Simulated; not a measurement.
Ra4+, configuration [Xe] 4f14 5d10 6s1 6p4 7p1 (not the ground configuration). All-electron calculation, scalar-relativistic Kohn-Sham, SOGGA, spin-polarised, spherical densities, finite nucleus; open shells are filled with parallel spins first (spin-orbit coupling, left out, can overturn this in heavy ions); Fermi nuclear charge, rms radius 5.7211 fm. Program: a radial shooting solver on a logarithmic mesh with Libxc functionals.

Local quantities along the radius. ELF = 1/(1 + alpha^2) is the electron localisation function; alpha = (tau - tau_W)/tau_unif compares the Pauli kinetic energy density with that of the uniform gas (summed over spins). tau is taken from the large components.

```
   r/bohr * ELF (the largest magnitude, 0.999, reaches the edge; | marks zero)
 0.001245 |                                                      *
 0.001715 |                                                      *
 0.002343 |                                                      *
 0.003227 |                                                      *
 0.004408 |                                                      *
 0.006022 |                                                     *
 0.008293 |                                                   *
  0.01133 |                                            *
  0.01548 |                          *
  0.02132 |                 *
  0.02912 |                           *
  0.03978 |                                       *
  0.05479 |                                   *
  0.07485 |                   *
   0.1031 |                            *
   0.1408 |                                      *
   0.1924 |                   *
   0.2649 |                          *
   0.3619 |                                      *
   0.4944 |                     *
   0.6809 |                         *
   0.9302 |                                   *
    1.271 |                    *
     1.75 |                            *
    2.391 |                 *
    3.293 |   *
    4.498 |                     *
    6.145 |     *
    8.463 *
```

On this mesh the ELF has minima near r = 0.021, 0.075, 0.23, 0.58, 1.3, 2.8 bohr, which separate the shells, and maxima near 0.047 (0.74), 0.14 (0.70), 0.36 (0.71), 0.93 (0.65), 2.0 (0.57), 4.5 (0.40).

Cost: the run behind this needed 0.51 s of wall time on one thread (processor not recorded).
